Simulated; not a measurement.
All-electron atom: Pm+ in [Xe] 4f5 6s1 (the NIST ground configuration).

Method: Dirac Kohn-Sham, BLYP, spin-unpolarised, spherical densities, finite nucleus; open shells fill j = l - 1/2 first; Fermi nuclear charge, rms radius 4.962 fm; computed with a radial shooting solver on a logarithmic mesh with Libxc functionals.

Energy parts (hartree):
part                       energy
total                 -10027.1537
kinetic                10841.9158
electron-nucleus      -24519.5883
Hartree                 3880.8539
exchange-correlation    -230.3351

Orbitals (lengths in bohr, moments of r in powers of bohr):
\begin{tabular}{lrrr}
orbital & occ. & eigenvalue (hartree) & <r^4> \\ \hline
1s1/2 & 2 & -1653.192 & 1.417e-06 \\
2s1/2 & 2 & -268.8399 & 0.0002288 \\
2p1/2 & 2 & -254.6282 & 0.0001427 \\
2p3/2 & 4 & -234.0321 & 0.0001824 \\
3s1/2 & 2 & -58.76986 & 0.009091 \\
3p1/2 & 2 & -52.67181 & 0.008356 \\
3p3/2 & 4 & -48.53124 & 0.01005 \\
3d3/2 & 4 & -37.92221 & 0.007466 \\
3d5/2 & 6 & -37.02472 & 0.007907 \\
4s1/2 & 2 & -11.84262 & 0.2296 \\
4p1/2 & 2 & -9.52298 & 0.2658 \\
4p3/2 & 4 & -8.61850 & 0.3193 \\
4d3/2 & 4 & -4.80256 & 0.4797 \\
4d5/2 & 6 & -4.64193 & 0.5094 \\
4f5/2 & 5 & -0.29625 & 8.408 \\
4f7/2 & 0 & -0.27905 & 9.470 \\
5s1/2 & 2 & -1.74913 & 8.143 \\
5p1/2 & 2 & -1.12979 & 14.22 \\
5p3/2 & 4 & -1.00918 & 17.93 \\
6s1/2 & 1 & -0.30605 & 457.4 \\
\end{tabular}

The highest occupied level is 4f5/2 at -8.061 eV. The electron density at the nucleus is 4.929e+05 e/bohr^3. Summed over all electrons, <r^2> = 59.76 bohr^2, which gives a Langevin (diamagnetic) susceptibility term of -47.3 x 10^-6 cm^3/mol.

Time and hardware: the run behind this took 0.21 s of wall time on one thread of Arm Neoverse N1. The host was shared, so the time is rough.
